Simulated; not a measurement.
**What a proton shuttle does**

CH₆F₂Si₂ ([CH3][Si]([F])([F])[SiH3]) + H₂O → CH₄F₂OSi ([CH3][Si]([OH])([F])[F]) + SiH₄ (links in brackets), a four-centre ligand exchange, has a barrier of 168.4 kJ/mol above its start structure and a step energy of -125.1 kJ/mol. One H₂O is now added to the ring of the saddle, taking the hydrogen and handing on one of its own. Gas-phase electronic energies, without zero-point energy, by CCSD(T) at an estimated basis limit (MP2 extrapolated from triple and quadruple zeta, plus CCSD(T) − MP2 in triple zeta); the program, def2-TZVPP and QZVPP, frozen cores, on PBE0-D4/def2-TZVP structures. Extrapolation: Hartree–Fock as exp(−7.88 √X), correlation as X^−2.97. Each barrier counts from its own start structure, which holds all the molecules, is reached by relaxing down from the saddle and may not be the deepest complex; no counterpoise correction.

Task: What are the barrier and the step energy with the shuttle? (To be estimated.)

Result: The calculation gives: Barrier 198.2 kJ/mol, 29.8 kJ/mol higher than without; step energy -105.8 kJ/mol, both from the start structure. Counted from all the molecules apart, the saddle lies at 142.9 kJ/mol with the shuttle and at 152.5 kJ/mol without; the start well goes from -15.9 to -55.3 kJ/mol. At the saddle the angle at each passing proton is O–H···Si 141° without the shuttle, against O–H···O 145° and O–H···Si 156° with it. Bringing in the extra molecule costs entropy, which these electronic energies leave out.

The T1 diagnostic stays at or below 0.013.

For scale, one of the runs: CCSD(T)/def2-TZVPP, 379 basis functions, launched by `dft run in.yaml --threads 4 --pin off --events-out ev --progress --plain --max-ram 46080MiB --backend cuda --devices 0, --max-vram 37GiB`. The run took 17 s on 4 CPU threads of an AMD EPYC 7R13 and a share of one NVIDIA H100 (shared host), with 0.91 GiB of host memory at its peak.
